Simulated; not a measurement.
Ionisation of neutral nobelium, [Rn] 5f14 7s2, to [Rn] 5f14 7s1 as the strength of local exchange is varied. Method: Dirac Kohn-Sham, Slater X-alpha exchange (alpha = 2/3 is LDA exchange), no correlation, spin-unpolarised, spherical densities, point nucleus; computed with a radial shooting solver on a logarithmic mesh with Libxc functionals.

alpha,E(No) (hartree),exchange (hartree),IE (eV),-e of the level emptied (eV),<r> of it (bohr)
0.551,-36686.8934,-457.3390,5.659,2.952 (7s1/2),3.938
0.606,-36732.5752,-503.6719,5.940,3.201 (7s1/2),3.876
0.667,-36783.3129,-555.2023,6.262,3.489 (7s1/2),3.808
0.93,-37002.9344,-779.0917,7.764,4.865 (7s1/2),3.543
1.035,-37091.0080,-869.2539,8.409,5.469 (7s1/2),3.448

NIST Atomic Spectra Database: 6.626 eV (measured). The Delta-SCF value meets it near alpha = 0.73. Spin polarisation and multiplet splitting are left out, so open shells lie too high by an amount that depends on their filling.

Beside tabulated values, note that spin-unpolarised runs miss the spin-polarisation part of the exchange energy of open shells.

Run times: 10 timed runs behind this needed 0.24 to 0.39 s of wall time each (median 0.27 s), on one thread (processor not recorded).
